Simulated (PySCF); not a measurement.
C₄H₁₂O₄Ti, charge +1, doublet, geometry from GFN2-xTB of the parent state (such geometries of metal compounds can be far from the true shape) (a state made from the parent by changing its charge; the spin is typed, not shown lowest).

PySCF was given this input:
```python
from pyscf import gto, scf, dft

mol = gto.Mole()
mol.atom = '''
    Ti    0.19602624   -0.03307698    0.08517431
    O    -1.51939867    0.14731289    0.35357079
    C    -1.98994423    0.64490125    1.57025692
    H    -1.59867019    1.66230384    1.74866106
    H    -3.08982221    0.68845792    1.54398018
    H    -1.68060457   -0.00915351    2.40409188
    O     0.33180974   -0.84766475   -1.42954178
    C    -0.42435284   -0.66480244   -2.58306497
    H     0.01990371    0.11992038   -3.21776086
    H    -0.44832220   -1.60085573   -3.16140320
    H    -1.46054878   -0.38028409   -2.32597764
    O     0.88996103   -0.95604241    1.37931825
    C     0.88730172   -2.34777466    1.38082381
    H     1.41376826   -2.74208824    0.49486502
    H     1.39712590   -2.71598517    2.28409083
    H    -0.14871883   -2.73233309    1.38303900
    O     0.89298050    1.55622209    0.11421783
    C     0.65260328    2.51505484   -0.86437782
    H    -0.40364078    2.48363879   -1.19361958
    H     0.86303675    3.51669816   -0.45871038
    H     1.30744687    2.35447787   -1.73743967
'''
mol.basis = 'sto-3g'
mol.charge = 1
mol.spin = 1
mol.verbose = 4
mol.build()

mf = dft.UKS(mol)
mf.xc = 'b3lyp'
mf.kernel()
```

### Question
What does this run give for the <S^2>, Mulliken (on the basis functions themselves) charges in atom order, number of basis functions?

### Answer

```yaml
"<S^2>": 0.764
Mulliken (on the basis functions themselves) charges in atom order: Ti1 0.74, O2 -0.16, C3 -0.12, H4 0.13, H5 0.13, H6 0.12, O7 -0.20, C8 -0.12, H9 0.12, H10 0.13, H11 0.11, O12 -0.18, C13 -0.12, H14 0.12, H15 0.13, H16 0.11, O17 -0.17, C18 -0.12, H19 0.11, H20 0.13, H21 0.13
number_of_basis_functions: 70
```

These values belong to the state on which the SCF converged, which isn't shown to be the lowest.
